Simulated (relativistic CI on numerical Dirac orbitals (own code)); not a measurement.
Mc LXV: q coefficients and field-shift factors

These numbers are calculated, not measured: Dirac-Coulomb-Breit CI, KLI orbitals optimised for each configuration, derivatives by finite differences, unscaled Slater integrals, QED left out (own radial code, finite nucleus).

Configurations in the expansion (outside the closed core [Ar] 3d10 4p6 4d10): 4s2 4f5, 4s2 4f4 5s, 4s2 4f3 5s2, 4s 4f4 5s2, 4f5 5s2. Levels of other configurations are missing.

With x = (α/α₀)² − 1 an excitation energy changes as ω = ω₀ + qx; K = 2q/ω₀ is the relative enhancement. Terms are leading LS components, so labels can repeat. The field-shift factor is F = δν/δ⟨r²⟩ for the transition from the lowest level.

Lowest level 4s2 4f5 4G°_5/2.

```csv
Level,ω₀ (cm⁻¹),q (cm⁻¹),F (GHz/fm²)
4s2 4f5 4G°_7/2,352819,371200,175
4s2 4f5 6H°_5/2,368703,370600,176
4s2 4f5 4F°_3/2,377930,369900,176
4s2 4f5 2L°_15/2,400883,352600,175
4s2 4f5 4D°_1/2,402079,372500,180
4s2 4f5 2H°_9/2,420277,370500,182
4s2 4f5 2I°_11/2,433627,365200,181
4s2 4f5 2K°_13/2,440947,364100,182
4s2 4f5 2G°_7/2,469460,383100,191
4s2 4f5 2H°_9/2,498410,379800,192
4s2 4f5 2D°_5/2,518008,374100,191
4s2 4f5 2H°_11/2,534198,377900,195
4s2 4f5 4P°_3/2,542794,370300,192
```

At this charge energies of transitions that change n are usually good to better than 1 %, and those within a shell (Δn = 0) to a few per cent.

Q: Which transition from the lowest level has the largest |K|?

A: 4s2 4f5 4G°_7/2 at 352819 cm⁻¹, K = 2.1.
